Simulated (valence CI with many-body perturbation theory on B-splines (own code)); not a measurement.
## Energy levels of Pa XLII

Computed by relativistic CI+MBPT: four valence electrons over a frozen Dirac-Fock core [Kr] 4d10, radial functions for each j: 8 s, 8 p, 9 d, 9 f, 6 g, 3 h, 2 i, with the one-electron correlation potential Σ1 (screened to all orders), the two-electron term Σ2, the three-electron term Σ3, Breit, model QED; selected single and double excitations, second order for the rest, scaled by the run's own slope (own B-spline code, finite nucleus).

The last digits are not significant, and no measured levels were compared; by estimate large intervals hold to a few tenths of a per cent, small ones and those within an open d or f shell to about a per cent. Core correlation moves these levels by up to 8300 cm⁻¹, and in measured spectra 5 to 20 % of such shifts remained as error; rates that hang on mixing are uncertain with them. Only levels of the ground parity were solved; by the run's estimate the other parity begins above the list, which can be wrong where configurations are misplaced.

Levels 46 to 67 of 67, with energies above the lowest level, (4f5/2^4) J=4. "Leading %" is the weight of the configuration and term that name the level; weights of strongly mixed levels are sums over their largest components and can fall short. In the jj column 3d3/2^4 stands for four electrons in 3d with j = 3/2. Lifetimes count E1, E2, E3, M1 and M2 decay at the calculated energies, and are blank where another channel may lead or the interval is too uncertain; long ones can be off by a factor of two.

```tsv
No.	Configuration	Term	J	E (eV)	Leading %	Leading jj	g	Lifetime
46	4f4	3I	5	37.476	44	4f5/2^2 4f7/2^2 (49 %)	1.035	48.8 μs
47	4f4	3K	7	37.507	56	4f5/2 4f7/2^3 (89 %)	1.038	17.0 μs
48	4f4	3G	3	37.699	38	4f5/2^2 4f7/2^2 (81 %)	0.999	77.2 μs
49	4f4	3G	4	37.747	54	4f5/2^2 4f7/2^2 (80 %)	1.042	45.1 μs
50	4f4	3F	2	38.638	37	4f5/2^2 4f7/2^2 (80 %)	1.048	36.7 μs
51	4f4	5I	8	38.727	37	4f5/2 4f7/2^3 (70 %)	1.076	26.2 μs
52	4f4	5D	3	39.002	32	4f5/2^2 4f7/2^2 (72 %)	1.124	47.3 μs
53	4f4	5D	0	39.875	52	4f5/2^2 4f7/2^2 (88 %)		17.2 μs
54	4f4	1L	8	39.934	53	4f5/2^2 4f7/2^2 (85 %)	1.056	101 μs
55	4f4	3K	7	40.671	62	4f5/2^2 4f7/2^2 (96 %)	1.054	84.6 μs
56	4f4	3F	3	42.130	47	4f5/2^2 4f7/2^2 (58 %)	1.111	31.4 μs
57	4f4	3H	5	42.350	46	4f5/2^2 4f7/2^2 (66 %)	1.071	50.1 μs
58	4f4	3H	6	42.423	38	4f5/2^2 4f7/2^2 (64 %)	1.071	79.1 μs
59	4f4	3G	4	42.431	46	4f5/2 4f7/2^3 (56 %)	1.038	23.2 μs
60	4f4	3D	1	42.839	51	4f5/2 4f7/2^3 (90 %)	0.793	
61	4f4	3P	2	42.938	40	4f5/2 4f7/2^3 (84 %)	1.252	23.9 μs
62	4f4	3L	9	42.991	70	4f5/2 4f7/2^3 (100 %)	1.076	40.1 μs
63	4f4	3G	4	43.288	33	4f5/2^2 4f7/2^2 (55 %)	1.035	38.6 μs
64	4f4	3I	5	43.858	31	4f5/2 4f7/2^3 (83 %)	1.072	17.9 μs
65	4f4	3F	3	44.124	43	4f5/2 4f7/2^3 (73 %)	1.157	24.6 μs
66	4f4	3H	6	44.222	43	4f5/2 4f7/2^3 (62 %)	1.079	36.3 μs
67	4f4	3F	2	44.607	29	4f5/2^2 4f7/2^2 (68 %)	1.105	53.7 μs
```

Where two levels of one J and parity lie close, their mixing, g and order are uncertain.

The calculation behind this took 3.5 min of wall time on one thread of Intel Xeon at 2.3 GHz. The host was shared, so the time is rough.
